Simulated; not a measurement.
The same group exchange along the group O, S, Se.

Calculated with an electronic-structure code (gas phase, PBE0-D4/def2-TZVP geometries, no zero-point term in ΔE). CCSD(T)/CBS is the MP2 limit (def2-TZVPP, def2-QZVPP) plus CCSD(T) − MP2 in def2-TZVPP, frozen cores. This one scheme is used for every species. Elements past krypton have def2 core potentials. For Se, Sn outer-core shells are correlated without core-valence functions, which leaves a few kJ/mol of doubt a bond. Scalar relativity is left out up to krypton.

Question: Order these by ΔE at CCSD(T)/CBS, lowest first. (Estimate.)
A. `C[O][SnH3]` + `C=C=CF` → `C=C=[C](F)[SnH3]` + CH₃OH
B. `C[Se][SnH3]` + `C=C=CF` → `C=C=[C](F)[SnH3]` + `C[SeH]`
C. `C[S][SnH3]` + `C=C=CF` → `C=C=[C](F)[SnH3]` + CH₃SH

Answer: A (+25.9 kJ/mol), C (+68.3 kJ/mol), B (+88.8 kJ/mol).

Largest T1 diagnostic: 0.014, for `C=C=[C](F)[SnH3]`.

Wall times of runs on species here: PBE0-D4/def2-TZVP vibrational analysis (7 runs), 7.5 s to 2.9 min each. They ran on 2 to 4 threads of Arm Neoverse V1 or Intel Xeon 6975P-C (where recorded). Some shared hosts; development build.
